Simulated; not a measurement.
Isolated molecules relaxed with PBE0-D4/def2-TZVP; ΔE leaves out vibrations. CCSD(T)/CBS is the MP2 limit (def2-TZVPP, def2-QZVPP) plus CCSD(T) − MP2 in def2-TZVPP, frozen cores. This one scheme is used for every species. Functionals use def2-TZVPP. HSE06 is defined as in plane-wave codes. One conformer a species, not always the lowest.

Reaction (formal exchange of groups at the Si–Cl bond): `C[SiH2]Cl` + `BN(C)[SiH3]` → `BN([SiH3])[SiH2]C` + `CCl`

```csv
level,ΔE (kcal/mol)
PBE-D4,12.0
revPBE,12.7
BLYP,12.4
HSE06,12.7
```

Problem. What does CCSD(T)/CBS give? (Best estimate.)

Solution. The calculation gave: +10.9 kcal/mol. The listed levels differ from it by 1.1, 1.8, 1.5, 1.8 kcal/mol.

Largest T1 diagnostic among the species: 0.012.

At CCSD(T), def2-SVP lies +3.3 kcal/mol from the extrapolated value and def2-TZVPP +0.0 kcal/mol. Leaving LDA and LC-ωPBE aside and taking each functional with its dispersion term where it has one, the values, not all of them listed here, spread over 1.2 kcal/mol, from BHLYP-D4 to PBE-D4.

CCSD(T)/CBS has its own doubt, a few kJ/mol and more with outer-core shells, so smaller differences from it don't rank the levels.

Wall-clock times of runs on species here: PBE0-D4/def2-TZVP vibrational analysis (4 runs), 16 s to 3.8 min each. They ran on 2 threads of AMD EPYC 7R13 (where recorded), plus one NVIDIA H100 GPU for one of the runs. Some shared hosts and GPUs; development build.
